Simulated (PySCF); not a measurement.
Ionisation energy of At²⁺ by level of theory

At²⁺ [Xe] 4f14 5d10 6s2 6p3 (4S) → At³⁺ [Xe] 4f14 5d10 6s2 6p2 (3P), as a difference of total energies. Computed with PySCF 2.14 in aug-cc-pwCVTZ-PP with ECP60MDF (8s7p6d4f1g, 96 functions), with a scalar-relativistic core potential. Correlated levels: valence: 5s2 5p6 5d10 frozen; valence and next inner shell: nothing frozen outside the core potential. The calculations carry no spin-orbit coupling.

```json
{"method": "UHF", "ionisation energy (eV)": "28.219", "difference from reference (eV)": "+1.639"}
{"method": "LDA", "ionisation energy (eV)": "28.833", "difference from reference (eV)": "+2.253"}
{"method": "PBE", "ionisation energy (eV)": "28.611", "difference from reference (eV)": "+2.031"}
{"method": "PBE0", "ionisation energy (eV)": "28.728", "difference from reference (eV)": "+2.148"}
{"method": "r2SCAN", "ionisation energy (eV)": "28.874", "difference from reference (eV)": "+2.294"}
{"method": "wB97X-V", "ionisation energy (eV)": "28.465", "difference from reference (eV)": "+1.885"}
{"method": "LC-wPBE", "ionisation energy (eV)": "28.769", "difference from reference (eV)": "+2.189"}
{"method": "M06-L", "ionisation energy (eV)": "28.114", "difference from reference (eV)": "+1.534"}
{"method": "M06", "ionisation energy (eV)": "28.136", "difference from reference (eV)": "+1.556"}
{"method": "MP2 (valence)", "ionisation energy (eV)": "28.600", "difference from reference (eV)": "+2.020"}
{"method": "SCS-MP2 (valence)", "ionisation energy (eV)": "28.487", "difference from reference (eV)": "+1.907"}
{"method": "MP2 (valence and next inner shell)", "ionisation energy (eV)": "28.912", "difference from reference (eV)": "+2.332"}
{"method": "SCS-MP2 (valence and next inner shell)", "ionisation energy (eV)": "28.712", "difference from reference (eV)": "+2.132"}
```

Reference: 26.58 ± 0.05 eV (semi-empirical (NIST evaluation); NIST Atomic Spectra Database, ionization energies).

Spin-orbit coupling is strong in these open shells (close to jj coupling). The scalar numbers leave it out and a first-order estimate fails, so it can dominate the gap to the real levels.

Errors of the correlated levels include the incompleteness of this basis and the frozen core.
